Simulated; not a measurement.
CH7Al2BOSi. Charge 0, multiplicity 1. The bonds changed during the relaxation, so this is another structure than the one it started from.

```json
{"atom": "B1", "x (Å)": "1.7029", "y (Å)": "-0.1424", "z (Å)": "0.1684"}
{"atom": "C2", "x (Å)": "0.9891", "y (Å)": "1.0687", "z (Å)": "-0.2684"}
{"atom": "Si3", "x (Å)": "-0.2422", "y (Å)": "1.9817", "z (Å)": "0.8313"}
{"atom": "O4", "x (Å)": "-1.2777", "y (Å)": "0.7257", "z (Å)": "1.1187"}
{"atom": "Al5", "x (Å)": "-0.5177", "y (Å)": "-0.4086", "z (Å)": "0.0488"}
{"atom": "Al6", "x (Å)": "-1.5506", "y (Å)": "-2.5262", "z (Å)": "-0.9975"}
{"atom": "H7", "x (Å)": "2.6627", "y (Å)": "-0.6733", "z (Å)": "-0.3026"}
{"atom": "H8", "x (Å)": "1.1320", "y (Å)": "-0.8464", "z (Å)": "1.0408"}
{"atom": "H9", "x (Å)": "1.3736", "y (Å)": "1.5913", "z (Å)": "-1.1415"}
{"atom": "H10", "x (Å)": "-0.8833", "y (Å)": "3.1029", "z (Å)": "0.0941"}
{"atom": "H11", "x (Å)": "0.3469", "y (Å)": "2.5205", "z (Å)": "2.0851"}
{"atom": "H12", "x (Å)": "-1.3200", "y (Å)": "-3.9592", "z (Å)": "-0.3483"}
{"atom": "H13", "x (Å)": "-2.4158", "y (Å)": "-2.4348", "z (Å)": "-2.3288"}
```

**Question.** What are the harmonic wavenumbers in cm⁻¹ at PBE0-D4/def2-TZVP (finite differences of forces, unscaled)? (Best estimate.)

**Answer.** The program gave: 58, 75, 85, 178, 208, 233, 347, 383, 430, 475, 499, 528, 628, 646, 684, 734, 775, 846, 872, 904, 922, 952, 997, 1107, 1205, 1357, 1901, 1914, 2207, 2213, 2219, 2641, 3155.

**Question.** Is this a minimum?

**Answer.** Yes, all 33 modes are real.

**Question.** Give the ideal-gas thermochemistry at 298.15 K and 1 bar (rigid rotor, harmonic oscillator; point group C1, symmetry number 1).

**Answer.** Zero-point energy 193.7 kJ/mol; H(298) − E = 220.9 kJ/mol; entropy 399.2 J/(mol·K), of which translation 169.4, rotation 120.5, vibration 109.4; G(298) − E = 101.9 kJ/mol. Modes under 100 cm⁻¹ are hindered rotations or soft bends, so the harmonic entropy is rough.

**Question.** And at 400, 500, 600, 800 and 1000 K?

**Answer.** 
| T (K) | H − E (kJ/mol) | S (J/mol/K) | G − E (kJ/mol) |
| --- | --- | --- | --- |
| 400 | 237.6 | 447.0 | 58.8 |
| 500 | 256.4 | 488.9 | 11.9 |
| 600 | 277.2 | 526.7 | -38.9 |
| 800 | 323.0 | 592.4 | -151.0 |
| 1000 | 372.9 | 648.0 | -275.2 |

Wall-clock times of runs on this molecule (13 atoms): PBE0-D4/def2-TZVP relaxation, 81 s; PBE0-D4/def2-TZVP vibrational analysis, 4.1 min. They ran on 4 threads of Intel Xeon at 2.8 GHz. The hosts were shared, and the program was a development build.
